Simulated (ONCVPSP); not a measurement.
Hf ONCV: all-electron and pseudo phase curves

ONCVPSP 4.0.1 input, shortened (lines: element, Z, core and valence counts, functional; n l f; lmax; l rc ep ncon nbas qcut; lloc lpopt rc5 dvloc0; l nproj debl; icmod fcfact rcfact), PBEsol, scalar-relativistic:

```
  Hf 72.00   10    4  -116133      upf
    1    0    2.00
    2    0    2.00
    2    1    6.00
    3    0    2.00
    3    1    6.00
    3    2   10.00
    4    0    2.00
    4    1    6.00
    4    2   10.00
    4    3   14.00
    5    0    2.00
    5    1    6.00
    5    2    2.00
    6    0    2.00
    2
    0    1.90    0.00    4    7    6.80
    1    1.60    0.00    5    9    7.50
    2    3.30    0.00    4    8    5.80
    4    4    1.10    0.00
    0    2    2.30
    1    2    2.50
    2    1    3.40
    1    0.50    0.00
```

The phase is arctan(r·R′/R) of the radial function R(r), unwrapped; energies in Ha, scanned from -4 to 5 Ha. A pole is an energy at which the radial function vanishes at the test radius. The pseudo phase is shifted by a multiple of π to meet the all-electron one at the reference energy, and phase errors are pseudo minus all-electron; the curves can meet again beyond the range given. Levels narrower than the energy grid can be missing from the lists of poles.

**Question.** For each channel, where are the poles, and over which energies does the pseudopotential scatter like the atom?

**Answer.**

| channel | radius (bohr) | reference energy (Ha) | poles, all-electron | poles, pseudo | unbroken range about the reference energy with phases within 0.05 rad | phase error 1 Ha above the reference energy (rad) |
| --- | --- | --- | --- | --- | --- | --- |
| s | 1.92 | -0.19 | -2.20, 4.78 | -2.20, 4.41 | below 4.9 | -0.002 |
| p | 1.63 | -1.31 | 0.08 | 0.08 | the whole range | -0.000 |
| d | 3.36 | -0.10 | 0.05, 1.84, 4.84 | 0.05, 1.99 | below 0.5 | +0.068 |

Phases in the s channel:

```json
{"E (Ha)": "-3.98", "all-electron": "1.239", "pseudo": "1.239"}
{"E (Ha)": "-3.74", "all-electron": "1.200", "pseudo": "1.200"}
{"E (Ha)": "-3.50", "all-electron": "1.138", "pseudo": "1.138"}
{"E (Ha)": "-3.26", "all-electron": "1.027", "pseudo": "1.027"}
{"E (Ha)": "-3.02", "all-electron": "0.754", "pseudo": "0.753"}
{"E (Ha)": "-2.78", "all-electron": "-0.218", "pseudo": "-0.218"}
{"E (Ha)": "-2.54", "all-electron": "-1.222", "pseudo": "-1.222"}
{"E (Ha)": "-2.30", "all-electron": "-1.509", "pseudo": "-1.509"}
{"E (Ha)": "-2.06", "all-electron": "-1.631", "pseudo": "-1.631"}
{"E (Ha)": "-1.82", "all-electron": "-1.704", "pseudo": "-1.704"}
{"E (Ha)": "-1.58", "all-electron": "-1.760", "pseudo": "-1.760"}
{"E (Ha)": "-1.34", "all-electron": "-1.810", "pseudo": "-1.810"}
{"E (Ha)": "-1.10", "all-electron": "-1.859", "pseudo": "-1.859"}
{"E (Ha)": "-0.86", "all-electron": "-1.915", "pseudo": "-1.915"}
{"E (Ha)": "-0.62", "all-electron": "-1.980", "pseudo": "-1.980"}
{"E (Ha)": "-0.38", "all-electron": "-2.065", "pseudo": "-2.065"}
{"E (Ha)": "-0.14", "all-electron": "-2.181", "pseudo": "-2.181"}
{"E (Ha)": "0.10", "all-electron": "-2.352", "pseudo": "-2.352"}
{"E (Ha)": "0.34", "all-electron": "-2.612", "pseudo": "-2.612"}
{"E (Ha)": "0.58", "all-electron": "-2.994", "pseudo": "-2.994"}
{"E (Ha)": "0.82", "all-electron": "-3.439", "pseudo": "-3.441"}
{"E (Ha)": "1.06", "all-electron": "-3.811", "pseudo": "-3.813"}
{"E (Ha)": "1.30", "all-electron": "-4.061", "pseudo": "-4.063"}
{"E (Ha)": "1.54", "all-electron": "-4.223", "pseudo": "-4.226"}
{"E (Ha)": "1.78", "all-electron": "-4.333", "pseudo": "-4.335"}
{"E (Ha)": "2.02", "all-electron": "-4.410", "pseudo": "-4.413"}
{"E (Ha)": "2.26", "all-electron": "-4.468", "pseudo": "-4.472"}
{"E (Ha)": "2.50", "all-electron": "-4.513", "pseudo": "-4.517"}
{"E (Ha)": "2.74", "all-electron": "-4.549", "pseudo": "-4.553"}
{"E (Ha)": "2.98", "all-electron": "-4.579", "pseudo": "-4.584"}
{"E (Ha)": "3.22", "all-electron": "-4.604", "pseudo": "-4.610"}
{"E (Ha)": "3.46", "all-electron": "-4.625", "pseudo": "-4.633"}
{"E (Ha)": "3.70", "all-electron": "-4.644", "pseudo": "-4.654"}
{"E (Ha)": "3.94", "all-electron": "-4.662", "pseudo": "-4.673"}
{"E (Ha)": "4.18", "all-electron": "-4.677", "pseudo": "-4.693"}
{"E (Ha)": "4.42", "all-electron": "-4.692", "pseudo": "-4.713"}
{"E (Ha)": "4.66", "all-electron": "-4.706", "pseudo": "-4.738"}
{"E (Ha)": "4.90", "all-electron": "-4.719", "pseudo": "-4.772"}
```

Run time: the ONCVPSP run behind this took 5.3 s (wall time) on one thread (processor not recorded).
